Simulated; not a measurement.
Ionisation ladder of rhenium, from Re I to Re XXII. Each ion is in the ground configuration listed by NIST, and IE = E(next ion) - E(this ion). Calculated with a radial shooting solver on a logarithmic mesh with Libxc functionals: scalar-relativistic Kohn-Sham, LDA (Slater exchange, VWN5 correlation), spin-polarised, spherical densities, finite nucleus; open shells are filled with parallel spins first (spin-orbit coupling, left out, can overturn this in heavy ions); Fermi nuclear charge, rms radius 5.3698 fm.

| species | configuration | E (hartree) | IE, Delta-SCF (eV) | IE, NIST (eV) | kind | error (eV) |
|---|---|---|---|---|---|---|
| Re I | [Xe] 4f14 5d5 6s2 | -16679.9713 | 8.143 | 7.834 | exp. | +0.309 |
| Re II | [Xe] 4f14 5d5 6s1 | -16679.6721 | 17.477 | 16.6 | semi-emp. | +0.877 |
| Re III | [Xe] 4f14 5d5 | -16679.0298 | 28.553 | 27 | theory | +1.553 |
| Re IV | [Xe] 4f14 5d4 | -16677.9805 | 40.723 | 39 | theory | +1.623 |
| Re V | [Xe] 4f14 5d3 | -16676.4840 | 53.838 | 52 | theory | +1.938 |
| Re VI | [Xe] 4f14 5d2 | -16674.5055 | 67.734 | 67 | theory | +0.734 |
| Re VII | [Xe] 4f14 5d1 | -16672.0163 | 82.271 | 82.71 | semi-emp. | -0.439 |
| Re VIII | [Xe] 4f14 | -16668.9929 | 148.09 | 144.4 | semi-emp. | +3.7 |
| Re IX | [Kr] 4d10 4f14 5s2 5p5 | -16663.5508 | 166.95 | 165 | theory | +1.9 |
| Re X | [Kr] 4d10 4f14 5s2 5p4 | -16657.4155 | 186.05 | 187 | theory | -0.9 |
| Re XI | [Kr] 4d10 4f14 5s2 5p3 | -16650.5782 | 209.57 | 208 | theory | +1.6 |
| Re XII | [Kr] 4d10 4f14 5s2 5p2 | -16642.8765 | 245.76 | 236 | theory | +9.8 |
| Re XIII | [Kr] 4d10 4f13 5s2 5p2 | -16633.8451 | 234.32 | 268 | theory | -33.7 |
| Re XIV | [Kr] 4d10 4f14 5s2 | -16625.2339 | 296.01 | 291 | theory | +5.0 |
| Re XV | [Kr] 4d10 4f13 5s2 | -16614.3559 | 331.55 | 330 | theory | +1.6 |
| Re XVI | [Kr] 4d10 4f12 5s2 | -16602.1716 | 368.46 | 377 | theory | -8.5 |
| Re XVII | [Kr] 4d10 4f11 5s2 | -16588.6309 | 402.63 | 403 | theory | -0.4 |
| Re XVIII | [Kr] 4d10 4f12 | -16573.8343 | 426.30 | 429 | theory | -2.7 |
| Re XIX | [Kr] 4d10 4f11 | -16558.1680 | 465.90 | 476 | theory | -10.1 |
| Re XX | [Kr] 4d10 4f10 | -16541.0464 | 506.72 | 520 | theory | -13.3 |
| Re XXI | [Kr] 4d10 4f9 | -16522.4249 | 548.71 | 570 | theory | -21.3 |
| Re XXII | [Kr] 4d10 4f8 | -16502.2602 | 591.84 | 620 | theory | -28.2 |

Reference values: NIST Atomic Spectra Database (exp. = measured, semi-emp. = semi-empirical, theory = theoretical value adopted there). Errors are taken from the NIST values before rounding. The ionisation energy per charge of the ion left behind rises most, in proportion, at Re VIII ([Xe] 4f14), from 11.753 to 18.511 eV. Against the entries that are not theoretical the mean signed error is +2.8 % and the largest +5.3 %. Open shells are spherical and high-spin; term and fine-structure splittings are not resolved. Spin-orbit splitting is averaged out at the scalar-relativistic level. Where the value falls from one ion to the next, the NIST configurations are not the lowest of this model.

Run times: 23 timed runs behind this took 0.22 to 0.31 s of wall time each (median 0.27 s), on one thread (processor not recorded).
